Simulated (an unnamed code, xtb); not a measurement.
# Relative energy of two structures of C4H4Mg

Structure I: `C=CC#[C][MgH]`, a singlet. Structure II: a singlet given by its coordinates. Both are isolated molecules in the gas phase, relaxed with PBE-D3(BJ)/def2-SVP.

I (Å):

```xyz
9

C    -0.1389    1.1934    2.2820
C    -0.6253    1.6026    1.0848
C    -0.5549    0.8630   -0.1268
C    -0.5081    0.2385   -1.2027
Mg   -0.4243   -0.7935   -2.9546
H     0.3626    0.2198    2.3937
H    -0.3555   -1.6541   -4.4197
H    -1.1216    2.5897    1.0225
H    -0.2347    1.8288    3.1752
```

II (Å):

| atom | x (Å) | y (Å) | z (Å) |
| --- | --- | --- | --- |
| C | -0.8295 | 1.4888 | 0.4437 |
| C | -0.3076 | 0.5170 | -0.2323 |
| C | 0.2384 | -0.7476 | -0.1016 |
| C | -0.4589 | -1.7415 | 0.6398 |
| Mg | -0.6255 | 0.1026 | 2.1949 |
| H | -1.4378 | 2.3755 | 0.2294 |
| H | 1.3129 | -0.8927 | -0.3150 |
| H | 0.0175 | -2.7131 | 0.8411 |
| H | -1.5617 | -1.7680 | 0.6042 |

Close contacts (Å): C1–C2 1.29, C1–Mg5 2.24, C2–C3 1.38, C3–C4 1.42, C4–Mg5 2.42, C1–H6 1.10, C3–H7 1.11, C4–H8 1.10, C4–H9 1.10.

Runs give these differences E(II) − E(I): GFN2-xTB +6.3 kcal/mol; HF/STO-3G +71.4 kcal/mol (at GFN2-xTB geometries); r2SCAN-D4/def2-SVP +8.4 kcal/mol (at GFN2-xTB geometries).

Task: Estimate E(II) − E(I) at the level CCSD(T)/def2-SVP + ΔMP2/def2-TZVPP.

Result: Calculated at CCSD(T)/def2-SVP + ΔMP2/def2-TZVPP: E(II) − E(I) = +11.2 kcal/mol, so structure I lies lower.

How the difference moves with the method:

```tsv
level	geometry	E(II) − E(I) (kcal/mol)	departure from the last row (kcal/mol)	job, with rough time for the two
GFN2-xTB	GFN2-xTB	+6.3	−4.9	optimisation
HF/STO-3G	GFN2-xTB	+71.4	+60.2	single point, 2.2 s
r2SCAN-D4/def2-SVP	GFN2-xTB	+8.4	−2.8	single point, 11 s
PBE-D3(BJ)/def2-SVP	PBE-D3(BJ)/def2-SVP	+3.1	−8.0	optimisation, 1.7 min
HF/def2-SVP	PBE-D3(BJ)/def2-SVP	+34.6	+23.4	part of the CCSD(T) run
MP2/def2-SVP	PBE-D3(BJ)/def2-SVP	+11.9	+0.7	part of the CCSD(T) run
CCSD(T)/def2-SVP	PBE-D3(BJ)/def2-SVP	+15.0	+3.8	single point
CCSD(T)/def2-SVP + ΔMP2/def2-TZVPP	PBE-D3(BJ)/def2-SVP	+11.2		single point, 1.9 min
```

None of the levels shown reverses the order. The largest departure from CCSD(T)/def2-SVP + ΔMP2/def2-TZVPP is that of HF/STO-3G, 60.2 kcal/mol. The last row adds to CCSD(T) the change of the MP2 difference between the two basis sets, here −3.8 kcal/mol, a large step that makes the value less sure.

With harmonic frequencies from PBE-D3(BJ)/def2-SVP (ideal gas, rigid rotor, one conformer each, 298.15 K, 1 atm): the zero-point term adds +2.7 kcal/mol; ΔH is +13.3 and ΔG +14.9 kcal/mol.

The correlated steps freeze 5 core orbitals; the last core shell of Mg is correlated, in a basis made for valence electrons. Mirror images aren't counted in ΔG. Run with the unnamed code, xtb 6.7.1; the last row on 1 thread of Intel(R) Xeon(R) Processor @ 2.50GHz (Skylake/Cascade Lake) on a shared host.

Wall times with 9 atoms in the input: unnamed code (12 runs), 1.1 s to 3.1 min each. They ran on one thread of Intel Xeon at 2.5 GHz (Skylake/Cascade Lake). Each time covers all that its run computed. The machines were shared, so the times are rough. The unnamed code was a development build.
